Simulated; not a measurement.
Results of a calculation; reference values are marked as such.
Spin polarisation of the 5f2 shell in Pa. Start: [Rn] 5f(up 1, down 1) 6d(up 0.5, down 0.5) 7s2; electrons of 5f are moved from spin down to spin up, other shells keep equal spins. Code: a radial shooting solver on a logarithmic mesh with Libxc functionals. Model: scalar-relativistic Kohn-Sham, LDA (Slater exchange, Perdew-Wang correlation), spin-polarised, spherical densities, finite nucleus; Fermi nuclear charge, rms radius of each element as measured or else 0.836 A^(1/3) + 0.57 fm.

[
 {"moment (Bohr magnetons)": "0", "E - E(0) (eV)": "0.000", "e(5f up) (eV)": "-2.511", "e(5f down) (eV)": "-2.511", "6d down minus up (eV)": "0.000", "7s down minus up (eV)": "0.000"},
 {"moment (Bohr magnetons)": "0.5", "E - E(0) (eV)": "-0.029", "e(5f up) (eV)": "-2.621", "e(5f down) (eV)": "-2.393", "6d down minus up (eV)": "0.084", "7s down minus up (eV)": "0.042"},
 {"moment (Bohr magnetons)": "1", "E - E(0) (eV)": "-0.114", "e(5f up) (eV)": "-2.722", "e(5f down) (eV)": "-2.266", "6d down minus up (eV)": "0.167", "7s down minus up (eV)": "0.085"},
 {"moment (Bohr magnetons)": "1.5", "E - E(0) (eV)": "-0.257", "e(5f up) (eV)": "-2.815", "e(5f down) (eV)": "-2.131", "6d down minus up (eV)": "0.251", "7s down minus up (eV)": "0.127"},
 {"moment (Bohr magnetons)": "2", "E - E(0) (eV)": "-0.457", "e(5f up) (eV)": "-2.898", "e(5f down) (eV)": "-1.986", "6d down minus up (eV)": "0.335", "7s down minus up (eV)": "0.170"}
]

At moment 2 the spin-polarisation energy is -0.457 eV and the 5f exchange splitting 0.912 eV, that is 0.456 eV per Bohr magneton; E = -I m^2/4 would give I = 0.457 eV.

Timing: 5 timed runs behind this took 0.32 to 0.33 s of wall time each (median 0.32 s), on one thread (processor not recorded).
